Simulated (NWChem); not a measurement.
```csv
,SMILES,formula,geometry optimised at
A,[SiH3][MgH],MgSiH4,PBE-D3(BJ)/def2-SVP
B,[AlH2][O][SiH3],AlSiH5O,B3LYP/6-31G* (spherical d)
C,[F][Sn]([F])([F])[SiH3],SnSiH3F3,PBE0/def2-SVP
D,[Cl][Ba][F],BaClF,PBE0/def2-SVP
```

**Question.** Rank by vertical ionisation energy (ΔSCF), lowest first, as NWChem gives it at B3LYP/def2-SVP; def2 core potentials past Kr. Flexible species stand in one conformer each, which need not be the lowest.

**Answer.** A (8.86 eV), D (9.50 eV), B (10.12 eV), C (11.54 eV)
